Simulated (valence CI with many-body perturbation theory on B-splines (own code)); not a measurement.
Run record, Bh LXXVI

Computed by configuration interaction combined with many-body perturbation theory (CI+MBPT): four valence electrons over a frozen Dirac-Fock core [Ar] 3d10, radial functions for each j: 6 s, 6 p, 5 d, 3 f, 1 g, with the one-electron correlation potential Σ1 (screened to all orders), the two-electron term Σ2, the three-electron term Σ3, Breit, model QED; selected single and double excitations, second order for the rest, scaled by the run's own slope (own B-spline code, finite nucleus).

Command, and the settings that its task file holds:

```sh
python run_cv.py task.json out
```

```
atom Bh  Z=107  mass_number=270  rms_radius_fm=5.9733
core [Ar] 3d10
valence 4s2 4p2
avg = 1
basis = S
breit = 1
cap = 10000
capref = 1200
cscale = 1
de = 0.0
dress = 0
eps = 2e-08
extrap = 1
h = 0.27
hh = 1
l2 = 3
lcore = 6
maxit = 60
n2 = 5
natural = 1
nlev = 21
nno = [3, 3, 3, 2, 1]
nroot = 26
nsp = [3, 3, 2, 1, 0]
pt2 = 1
qed = 1
rpa = 1
s1 = 1
s2 = 1.2
s3 = 1
screen = 1
tol = 2e-05
whole = 1
```

It took 44 s on 1 thread of Arm Neoverse N1 (shared host).

Log. The first blocks belong to the next ion, which gives the ionisation energy. Fields: 2J, parity (1 odd), roots, reference size, generating configurations, candidates as configurations/state functions, variational space P, stored matrix elements, Davidson steps; e2 is the range of second-order energies in hartree. The first line gives the box (bohr), its intervals, the orbitals and the steps of their self-consistent field. Window is the range of levels sought, series limit the energy at which the first omitted orbital would enter, core excitation an estimate of the first excitation out of the core, left out the lowest levels not solved, and shifts from estimates the range by which levels moved from their first estimate, all in cm⁻¹.

```
rmax 1.5 intervals 54 orbitals 36 references ['4s2 4p2', '4s2 4p 4d', '4s 4p3', '4s2 4p 4f', '4s2 4d2'] scf 3 t 1.9
2J=1 par=1 roots 2 ref 23 generators 2 cand 661/951 P 535/802 nnz 0 it 0
2J=1 par=1 roots 2 ref 23 generators 5 cand 625/910 P 635/936 nnz 0 it 0
   second order: generators 9 cand 735/1111 e2 -0.00000 -0.00000
reference levels 428, estimated 124, window 13210678 1/cm; series limit 27045855, core excitation 30305061
2J=0 par=0 roots 3 ref 22 generators 8 cand 1545/2584 P 1762/2728 nnz 6.5e+05 it 3
2J=0 par=0 roots 3 ref 22 generators 10 cand 1418/2378 P 1966/3101 nnz 8.1e+05 it 4
   second order: generators 18 cand 3397/6626 e2 -0.00002 -0.00000
2J=2 par=0 roots 3 ref 35 generators 4 cand 2065/8488 P 1131/3545 nnz 1.4e+06 it 4
2J=2 par=0 roots 3 ref 35 generators 9 cand 3505/16060 P 1825/6421 nnz 4.6e+06 it 4
   second order: generators 12 cand 3050/14761 e2 -0.00002 -0.00001
2J=4 par=0 roots 6 ref 55 generators 9 cand 3296/16677 P 1196/3571 nnz 1.3e+06 it 4
2J=4 par=0 roots 6 ref 55 generators 17 cand 4624/28222 P 2515/10000 nnz 8.8e+06 it 5
   second order: generators 30 cand 3780/26792 e2 -0.00005 -0.00001
2J=4 par=1 roots 7 ref 57 generators 9 cand 3301/17955 P 1097/3577 nnz 1.4e+06 it 5
2J=4 par=1 roots 7 ref 57 generators 20 cand 4924/31062 P 2472/9995 nnz 8.8e+06 it 8
   second order: generators 28 cand 4664/33004 e2 -0.00003 -0.00001
2J=2 par=1 roots 5 ref 44 generators 7 cand 2304/8963 P 1269/3561 nnz 1.3e+06 it 5
2J=2 par=1 roots 5 ref 44 generators 17 cand 3925/18642 P 2203/6994 nnz 4.6e+06 it 5
   second order: generators 22 cand 4121/20789 e2 -0.00002 -0.00001
2J=6 par=1 roots 5 ref 53 generators 8 cand 3632/21125 P 1129/3574 nnz 1.3e+06 it 5
2J=6 par=1 roots 5 ref 53 generators 16 cand 4535/30170 P 2415/9997 nnz 8.5e+06 it 7
   second order: generators 30 cand 4845/38122 e2 -0.00005 -0.00002
2J=6 par=0 roots 4 ref 40 generators 6 cand 3449/20448 P 976/3548 nnz 1.4e+06 it 4
2J=6 par=0 roots 4 ref 40 generators 15 cand 4887/34176 P 2220/9994 nnz 9e+06 it 5
   second order: generators 27 cand 5120/39000 e2 -0.00007 -0.00002
2J=8 par=0 roots 2 ref 31 generators 4 cand 2551/15181 P 1098/3530 nnz 1.3e+06 it 4
2J=8 par=0 roots 2 ref 31 generators 10 cand 3993/26516 P 1924/7756 nnz 5.8e+06 it 5
   second order: generators 21 cand 4730/35191 e2 -0.00004 -0.00002
2J=0 par=1 roots 2 ref 16 generators 5 cand 1810/3056 P 1852/2900 nnz 7.5e+05 it 4
2J=0 par=1 roots 2 ref 16 generators 9 cand 2432/4652 P 2015/3158 nnz 8.5e+05 it 4
   second order: generators 13 cand 2860/5315 e2 -0.00001 -0.00000
2J=8 par=1 roots 2 ref 37 generators 4 cand 2102/12425 P 970/3544 nnz 1.4e+06 it 4
2J=8 par=1 roots 2 ref 37 generators 9 cand 4075/24977 P 1601/6638 nnz 4.7e+06 it 5
   second order: generators 15 cand 4319/28095 e2 -0.00002 -0.00002
left out: unestimated 19138117, estimated 15115945, shifts from estimates -1 to 68
operators 3.0
```

The Davidson iterations converged.

No measured spectrum was set against this ion. As an estimate, large intervals hold to a few tenths of a per cent, small ones and those within an open d or f shell to about a per cent.

```yaml
Valence_energy: -1014.264 hartree
Ionisation_energy: "6651.2 eV (NIST: 6650 ± 100 eV (theoretical))"
Reference_configurations_for_the_orbitals: 4s2 4p2, 4s2 4p 4d, 4s 4p3, 4s2 4p 4f, 4s2 4d2
Radial_orbitals: 36
Box_radius: 1.508 bohr
Largest_variational_space: 10000
Lowest_levels: (4s^2 4p1/2^2) J=0 0.00, (4s^2 4p1/2 4p3/2) J=1 5819.2, (4s^2 4p1/2 4p3/2) J=2 5872.9, (4s 4p1/2^2 4p3/2) J=2 7395.9, (4s 4p1/2^2 4p3/2) J=1 7582.2, (4s^2 4p1/2 4d3/2) J=2 8036.9, (4s^2 4p1/2 4d3/2) J=1 8303.5, (4s^2 4p1/2 4d5/2) J=2 9270.4, (4s^2 4p1/2 4d5/2) J=3 9289.1, (4s 4p1/2^2 4d3/2) J=1 9630.9, (4s 4p1/2^2 4d3/2) J=2 9688.5, (4s 4p1/2^2 4d5/2) J=3 10829, (4s 4p1/2^2 4d5/2) J=2 10939, (4s^2 4p1/2 4f5/2) J=3 11611 × 10³ cm⁻¹
```

Levels are named by their leading jj configuration (3d3/2^4 stands for four electrons in 3d with j = 3/2), which in mixed levels can hold well under half, so a name can repeat and another be missing.
